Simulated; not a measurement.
Mulliken charges of C₂H₅PSi (`C#C[SiH2]P`) from B3LYP/def2-TZVPP (PBE0-D4/def2-TZVP geometry).

| atom | x (Å) | y (Å) | z (Å) | charge (e) |
| --- | --- | --- | --- | --- |
| C1 | 1.407 | 0.999 | -1.873 | 0.006 |
| C2 | 0.872 | 0.733 | -0.825 | -0.415 |
| Si3 | 0.037 | 0.290 | 0.734 | 0.340 |
| P4 | -1.757 | -0.972 | 0.220 | -0.126 |
| H5 | 1.881 | 1.240 | -2.796 | 0.244 |
| H6 | -0.438 | 1.528 | 1.401 | -0.058 |
| H7 | 1.015 | -0.394 | 1.617 | -0.056 |
| H8 | -0.967 | -2.116 | -0.071 | 0.037 |
| H9 | -1.962 | -1.355 | 1.575 | 0.030 |

By hand: the dipole of these point charges (1 e Å = 4.8032 D).

Σ q r = (0.213, 0.040, -0.256) e Å, of length 0.335 e Å = 1.61 D.

How does the dipole of the full density compare? (Best estimate.)

Computed: (0.103, -0.049, -0.014) e Å, 0.55 D; the point charges give 2.93 times that, at 52° from its direction.

Point charges leave out the atoms' own dipoles, such as those of lone pairs, and Mulliken's split depends on the basis, so the two needn't agree.

B3LYP here is the variant with VWN-RPA as its local correlation; programs differ in this.

Wall times of runs on this molecule (9 atoms): PBE0-D4/def2-TZVPP single point, 4.2 s; PBE0-D4/def2-TZVP relaxation, 33 s; PBE0-D4/def2-TZVP vibrational analysis, 2.7 min. They ran on 2 threads of Arm Neoverse V1. The hosts were shared with other jobs. The program was a development build.
